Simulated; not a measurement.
The krypton ion Kr3+, 33 electrons, occupied as [Ar] 3d10 4s2 4p3 (the NIST ground configuration). Method: Dirac Kohn-Sham, PBEsol, spin-unpolarised, spherical densities, finite nucleus; open shells fill j = l - 1/2 first; Fermi nuclear charge, rms radius 4.1884 fm; computed with a radial shooting solver on a logarithmic mesh with Libxc functionals.

Normalised radial functions P(r) = r R(r) (large component), r in bohr:

r	3p1/2	4s1/2	4p3/2
0.003977	0.0119	0.0755	0.0028
0.005934	0.0230	0.1030	0.0059
0.008781	0.0442	0.1342	0.0122
0.013	0.0844	0.1643	0.0245
0.01923	0.1575	0.1810	0.0477
0.02846	0.2810	0.1627	0.0877
0.04246	0.4691	0.0802	0.1499
0.06284	0.6838	-0.0740	0.2226
0.093	0.8067	-0.2486	0.2657
0.1376	0.6113	-0.2957	0.2006
0.2053	-0.0897	-0.0529	-0.0391
0.3039	-1.0178	0.3569	-0.3410
0.4497	-1.4858	0.4533	-0.4015
0.6656	-1.1337	-0.0683	-0.0114
0.9929	-0.4582	-0.7734	0.5974
1.469	-0.0896	-0.9151	0.8725
2.175	-0.0064	-0.4922	0.6117
3.218	-0.0001	-0.1134	0.2052
4.801	0.0000	-0.0080	0.0252

3p1/2: eigenvalue -240.46 eV, 1 radial node at r = 0.197 bohr, <r> = 0.533 bohr, 90 % of the charge inside 0.813 bohr. 4s1/2: eigenvalue -59.005 eV, 3 radial nodes at r = 0.0531, 0.216, 0.642 bohr, <r> = 1.47 bohr, 90 % of the charge inside 2.14 bohr. 4p3/2: eigenvalue -42.956 eV, 2 radial nodes at r = 0.195, 0.671 bohr, <r> = 1.67 bohr, 90 % of the charge inside 2.47 bohr.

Timing: the calculation behind this needed 0.13 s of wall time on one thread (processor not recorded).
